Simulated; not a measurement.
Reactions of C₂H₈B₂, SMILES `BCCB`.

Isolated molecules relaxed with PBE0-D4/def2-TZVP; ΔE leaves out vibrations. CCSD(T)/CBS is the MP2 limit (def2-TZVPP, def2-QZVPP) plus CCSD(T) − MP2 in def2-TZVPP, frozen cores. This one scheme is used for every species. DFT in def2-TZVPP. Each species was taken in one conformer, which may not be the lowest.

```
                                    reaction  ωB97X-V (kcal/mol)
`BCCB` + `F[SiH2]Cl` → `BC[SiH](F)Cl` + `BC`               -17.2
               `BCCB` + `BS` → `BCBS` + `BC`               -14.9
   `BCCB` + `[SiH3]CS` → `BCSC[SiH3]` + `BC`                 0.0
                `BCCB` + HCl → `BCCCl` + BH₃                15.8
  `BCCB` + `C[SiH2]F` → `BC[SiH](C)F` + `BC`               -16.4
```

Problem. Give the CCSD(T)/CBS values in the same order. (Estimate.)

Solution. The calculation gave: -16.1, -13.9, 1.3, 17.7, -15.4 kcal/mol.

Largest T1 diagnostic: 0.015, for `BS`.

Wall-clock times of runs on species here: PBE0-D4/def2-TZVP vibrational analysis (11 runs), 1.5 s to 5.5 min each. They ran on 2 to 4 threads of various AMD EPYC, Arm Neoverse and Intel Xeon processors (where recorded). Some shared hosts; development build.
